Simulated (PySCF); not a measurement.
**From computed data to an observable: chemical shift, span and skew from a shielding tensor**

C2H4BFO2, SMILES B1(F)OC[C@H]1O. Atoms are numbered in the order given.

```xyz
10

O      1.6486    -1.1612    -0.0507
C      0.3750    -0.7547     0.3435
C     -0.8308    -0.9736    -0.6038
O     -1.3029     0.3973    -0.4834
B     -0.2100     0.7258     0.2507
F      0.1087     1.9393     0.6483
H      2.0137    -0.5168    -0.6635
H      0.1685    -1.2109     1.3266
H     -0.5319    -1.1945    -1.6403
H     -1.6099    -1.6790    -0.2767
```
Charge 0, spin multiplicity 1.

The structure is a stationary point at PBE0-D3(BJ)/def2-SVP. The structure was generated by enumeration; whether it is a known compound was not checked. The values are those of a single conformer.

GIAO shieldings from PySCF with KT2/pcSseg-1, non-relativistic, no solvent. The symmetric part of the tensor of F6 has the principal values 105.3, 301.3, 316.5 ppm. The same nucleus in CFCl3 has σ = 127.1 ppm at this level (PySCF, at its B3LYP-D3(BJ)/def2-TZVP geometry).

Work out the isotropic shielding, the ¹⁹F shift against CFCl3, the span and the skew.


σ(iso) = (σ11 + σ22 + σ33)/3 = 241.0 ppm. δ = σ(ref) − σ(iso) = 127.1 − (241.0) = -113.9 ppm.
Span Ω = σ33 − σ11 = 211.2 ppm. Skew κ = 3(σ(iso) − σ22)/Ω = -0.86. Tumbling in solution averages the tensor to δ; in a static solid the shielding alone would spread this spin-1/2 line over Ω.
